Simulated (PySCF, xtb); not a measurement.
B(F)(Me)(NHMe) (C₂H₇BFN), SMILES CNB(C)F.

GFN2-xTB (xtb) at its own geometry gives an orbital gap of 6.33 eV and a dipole moment of 2.74 D.

The structure is a stationary point at B3LYP-D3(BJ)/def2-SVP. This is a generated structure with no PubChem entry under its InChIKey; it may be hypothetical. Other conformers were not sampled.

Task: What does PBE/def2-TZVP in PySCF give? (An estimate is asked for; the answer gives what the named calculation found.)

Result: gap 6.18 eV (levels -6.15 and 0.03 eV), dipole 2.16 D.
